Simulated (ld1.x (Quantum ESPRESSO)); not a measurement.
**Es: PAW pseudisation with BLYP, scalar-relativistic reference atom.**

einsteinium (Es), PAW, made with ld1.x (Quantum ESPRESSO) 7.5 (BLYP, scalar-relativistic). Core [Xe] 4f14 5d10, reference 5f11 6s2 6p6 6d0 7s1.75 7p0.25. Waves: 6s (bound): rcut 2.25, rcutus 2.55 bohr; 7s (bound): rcut 2.25, rcutus 2.55 bohr; 6p (bound): rcut 2.75, rcutus 3.30 bohr; 7p (bound): rcut 2.75, rcutus 3.30 bohr; 6d (bound, empty): rcut 2.25, rcutus 2.55 bohr; 6d channel at 2.7 Ry: rcut 2.25, rcutus 2.55 bohr; 5f (bound): rcut 1.05, rcutus 1.25 bohr; 5f channel at 3.85 Ry: rcut 1.05, rcutus 1.25 bohr. Local part: all-electron potential smoothed inside 3.15 bohr (lloc = -1). Core correction: Bessel-smoothed model core inside 1.00 bohr. Augmentation charge: BESSEL, radius 1.15 bohr.

All-electron outer shells of the reference configuration (BLYP, scalar-relativistic, ld1.x):

```tsv
shell	level (eV)	outermost node (bohr)	outermost maximum (bohr)
5p	-272.38	0.36	0.62
5d	-131.71	0.38	0.69
6s	-58.48	0.67	1.17
6p	-24.83	0.77	1.43
5f	-4.79	0.38	0.84
7s	-4.26	1.53	3.17
7p	-1.00	2.02	5.10
6d	-0.88	0.93	2.41
```

**Question.** Estimate the cutoffs (Ry, on a coarse ladder) from which the occupation-weighted sum of valence levels, in a spherical-Bessel basis at the reference potential, stays within 10 and 1 mRy of its value at 400 Ry.

**Answer.** 140 Ry and 200 Ry.

**Question.** Does the potential have ghost states?

**Answer.** No extra level below or beside the all-electron valence levels (s, p, d, f tested).

**Question.** Is the overlap operator S = 1 + Σ q|β⟩⟨β| positive definite (Bessel basis up to 400 Ry)?

**Answer.** Yes: its lowest eigenvalue is 0.09 (p channel).

**Question.** Which valence shell sets the plane-wave cutoff?

**Answer.** 5f: its level needs 120 Ry to come within 1 mRy, against 18 Ry for 7s.

Test run stopped at test 1 of 7 (negative rho).

Timing: the calculation behind this took 2 s of wall time on one thread (processor not recorded).
